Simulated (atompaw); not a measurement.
## chromium PAW (atompaw): all-electron and pseudo phase curves

atompaw 4.2.0.5 input, output lines left out:

```
Cr 24
GGA-PBESOL scalarrelativistic loggrid 1500 logderivrange -2 5 176
4 4 3 0 0 0
4 0 1
4 1 0
3 2 5
0 0 0
c
c
c
v
c
c
v
v
2
3.00 2.75 2.65 2.85
y
2.7
n
y
1.1
n
y
2
n
custom rrkj gramschmidtortho gaussian
3 0 troulliermartins
3.00
2.50
3.00
3.00
2.30
2.30
```

The phase is arctan(r·u′/u) with u = r·R(r), unwrapped; energies in Ry, scanned from -2 to 5 Ry. A pole is an energy at which the radial function vanishes at the test radius. The pseudo phase is shifted by a multiple of π to meet the all-electron one at the reference energy, and phase errors are pseudo minus all-electron; the curves can meet again beyond the range given. Levels narrower than the energy grid can be missing from the lists of poles.

```
channel  radius (bohr)  reference energy (Ry)  poles, all-electron  poles, pseudo  unbroken range about the reference energy with phases within 0.05 rad  phase error 1 Ry above the reference energy (rad)
      s           3.01                  -0.30                 1.03     1.03, 4.50                                                              below 3.5                                             -0.001
      p           3.01                  -0.07                 1.82           1.82                                                              below 3.2                                             -0.000
      d           3.01                  -0.22          -0.09, 3.23    -0.09, 3.27                                                              below 4.6                                             +0.007
```

Phases in the d channel:

```
E (Ry)  all-electron  pseudo
 -2.00         1.343   1.344
 -1.76         1.329   1.329
 -1.52         1.311   1.311
 -1.28         1.287   1.288
 -1.04         1.255   1.256
 -0.80         1.203   1.205
 -0.56         1.093   1.095
 -0.32         0.442   0.445
 -0.08        -1.586  -1.585
  0.16        -1.809  -1.807
  0.40        -1.928  -1.925
  0.64        -2.061  -2.056
  0.88        -2.269  -2.261
  1.12        -2.675  -2.662
  1.36        -3.387  -3.376
  1.60        -3.987  -3.985
  1.84        -4.287  -4.287
  2.08        -4.444  -4.444
  2.32        -4.538  -4.537
  2.56        -4.601  -4.600
  2.80        -4.649  -4.646
  3.04        -4.686  -4.683
  3.28        -4.719  -4.713
  3.52        -4.749  -4.740
  3.76        -4.777  -4.766
  4.00        -4.807  -4.790
  4.24        -4.840  -4.815
  4.48        -4.879  -4.842
  4.72        -4.930  -4.873
  4.96        -5.002  -4.909
```

Time and hardware: the atompaw run behind this took 5.1 s of wall time on one thread (processor not recorded).
